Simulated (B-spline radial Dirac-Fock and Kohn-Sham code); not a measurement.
Method: ΔSCF Dirac-Fock with Breit, self-energy and vacuum polarisation, finite nucleus, configuration average. Computed with a radial finite-basis atomic code. No correlation.

Question: An atom or ion in its tabulated ground configuration has these computed binding energies (the last is its least bound level). Which is it?

```
level  binding energy (eV)
   L2               7200.3
   L3               6756.9
   M2               2240.8
   M3               2148.3
   M4               1875.2
   M5               1855.6
   N1               1102.0
```

Answer: Ce²⁹⁺: Z = 58 with 29 electrons, [Ar] 3d10 4s1.

Question: An atom or ion in its tabulated ground configuration has these computed binding energies (the last is its least bound level). Which is it?

| level | binding energy (eV) |
| --- | --- |
| K | 174545.0 |
| L2 | 38331.4 |
| M1 | 14258.9 |
| M2 | 13803.1 |
| M3 | 11705.0 |
| M4 | 11056.6 |
| N1 | 7037.2 |

Answer: Bh⁷⁷⁺: Z = 107 with 30 electrons, [Ar] 3d10 4s2. The hydrogen-like estimate √(E/Ry) = 113.3 for the K level lies 6.3 above Z (screening lowers it, relativity raises it); the outermost level, at 7037.2 eV, fixes the charge.
